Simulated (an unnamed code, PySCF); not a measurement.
This unnamed-code input computes a CCSD(T)/cc-pVDZ energy:

Unnamed-code input:
```yaml
crystal:
  periodic: [false, false, false]
  atoms:
    - {symbol: N, position_ang: [-1.11076460, 0.28030163, 0.08055712]}
    - {symbol: C, position_ang: [0.07200670, -0.43871130, 0.00329552]}
    - {symbol: O, position_ang: [1.12407232, 0.08963808, -0.18420903]}
    - {symbol: H, position_ang: [-1.64926656, -0.04694835, 0.88999938]}
basis:
  gaussian:
    orbitals: cc-pVDZ
magnetization: {spin_polarized: true, initial_magnetization: 2}
correlation: {method: ccsd_t, electrons: outside_noble_gas}
```

Write the same calculation for PySCF and say what it gives.


```python
from pyscf import gto, scf, mp, cc as ccmod

mol = gto.M(
    atom='''
    N    -1.11076460    0.28030163    0.08055712
    C     0.07200670   -0.43871130    0.00329552
    O     1.12407232    0.08963808   -0.18420903
    H    -1.64926656   -0.04694835    0.88999938
    ''',
    basis='cc-pvdz',
    charge=0,
    spin=2,
    verbose=4,
)

mf = scf.UHF(mol)
mf.conv_tol = 1e-10
mf.max_cycle = 100
mf.kernel()
mo, _, stable, _ = mf.stability(return_status=True)
if not stable:
    mf.kernel(mf.make_rdm1(mo, mf.mo_occ))
mp2 = mp.MP2(mf, frozen=3).run()
cc = ccmod.CCSD(mf, frozen=3)
cc.max_cycle = 100
cc.kernel()
et = cc.ccsd_t()
print(f'E(CCSD(T)) = {cc.e_tot + et:.9f}')
```
It gives -168.13681 Eh, and the unnamed code -168.13681 Eh, a difference of 0.00 mEh, from the treatment of integrals.
